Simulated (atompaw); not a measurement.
**iron: PAW (atompaw) pseudisation with LDA (PW92), scalar-relativistic reference atom.**

atompaw 4.2.0.5 was run on this input:

```
Fe 26
LDA-PW scalarrelativistic loggrid 1500 logderivrange -7 5 301
4 4 3 0 0 0
4 0 1
4 1 0
3 2 6
0 0 0
c
c
c
v
c
v
v
v
2
1.95 1.65 1.85 1.60
y
0.9
n
n
y
0.45
n
custom polynom2 7 10 vanderbiltortho sinc
bessel
1.95
1.95
0.85
1.95
1.00
1.00
PWSCFOUT
UPFDX 0.0125d0 UPFXMIN -7.d0 UPFZMESH 26.d0
END
```

Command:

```bash
atompaw < Fe.input > Fe.log
```

Output (summary file):

```
Completed calculations for Fe (AE)

 Exchange-correlation type: LDA, Perdew-Wang correlation

 Radial integration grid is logarithmic
 r0 =   3.1899155E-04 h =   8.2937802E-03   n =      1500 rmax =   8.0000000E+01

 Scalar relativistic calculation

 AEatom converged in  31 iterations
   nz     =  26.00
   delta  =       1.731810687087E-17

 All Electron Orbital energies:
  n  l      occupancy      energy
  1  0      2.0000000E+00 -5.1389766E+02
  2  0      2.0000000E+00 -6.0737083E+01
  3  0      2.0000000E+00 -7.5056725E+00
  4  0      1.0000000E+00 -9.2806199E-01
  2  1      6.0000000E+00 -5.1925691E+01
  3  1      6.0000000E+00 -5.0379291E+00
  4  1      0.0000000E+00 -5.5425583E-01
  3  2      6.0000000E+00 -1.1960901E+00

 Total energy
   Total                    :    -2539.71857141944110

 ---
 Completed calculations for Fe (SC)

 Exchange-correlation type: LDA, Perdew-Wang correlation

 Radial integration grid is logarithmic
 r0 =   3.1899155E-04 h =   8.2937802E-03   n =      1500 rmax =   8.0000000E+01

 Scalar relativistic calculation

 SCatom converged in   1 iterations
   nz     =  26.00
   delta  =       2.351893084540E-18

 Valence Electron Orbital energies:
  n  l      occupancy      energy
   4  0      1.0000000E+00 -9.2806199E-01
   3  1      6.0000000E+00 -5.0379291E+00
   4  1      0.0000000E+00 -5.5425583E-01
   3  2      6.0000000E+00 -1.1960901E+00

 Total energy
   Total                    :    -2539.71857141638338
   Valence                  :     -259.30543887051255

 PAW parameters:
       lmax =            2
         rc =    1.9631461789704825
        irc =         1053
   rc_shape =    1.6630336874433231
    rc_vloc =    1.8524002028615802
    rc_core =    1.6087570559786715
   Vloc: truncated form - Vps(r)=A.sin(qr)/r for r<rc
   Projector type: improved polynomial pseudization + Vanderbilt ortho.
   Sinc^2 compensation charge shape zeroed at   1.6630E+00

 Number of basis functions     6
 No.   n  nodes  l      Energy         Cp coeff         Occ
  1    4    3    0   -0.9280620E+00 -0.3795634E+03  0.1000000E+01
  2  999    4    0    0.9000000E+00 -0.3725157E+02  0.0000000E+00
  3    3    1    1   -0.5037929E+01 -0.1345167E+00  0.6000000E+01
  4    4    2    1   -0.5542558E+00  0.1349344E+02  0.0000000E+00
  5    3    0    2   -0.1196090E+01 -0.5488471E+01  0.6000000E+01
  6  999    1    2    0.4500000E+00 -0.4371974E+01  0.0000000E+00

 Eigenvalues of overlap operator (in the basis of projectors):
    1        7.37637890E-01
    2        9.22300919E-01
    3        1.68115468E+00
    4        3.77291662E+02
    5        1.15060442E+04
    6        5.55068789E+04

 Orbital leakage outside PAW augmentation regions
   orb  is_core?  %out_of_sphere
   1 0    T           0.00
   2 0    T           0.00
   3 0    T           0.33
   4 0    F          76.99
   2 1    T           0.00
   3 1    F           0.92
   4 1    F          89.51
   3 2    F           9.73

 Summary of PAW energies
   Total valence energy     :   -259.31482298871356
   Smooth energy            :    106.59445318121698
   One center               :   -365.90927616993054
   Smooth kinetic           :     81.76851703434646
   Vloc energy              :     23.61932646029999
   Smooth exch-corr         :    -12.32022483191769
   One-center xc            :    -93.76254008348482
```

A Bessel basis up to 400 Ry misses an occupied level by 0.69 Ry, so cutoffs were not judged. Note: ghost state, extra bound levels that the all-electron valence spectrum of the same l lacks: s at -107.6 eV (other channels not judged).

The run took about 3.7 s on one core of a shared server CPU.
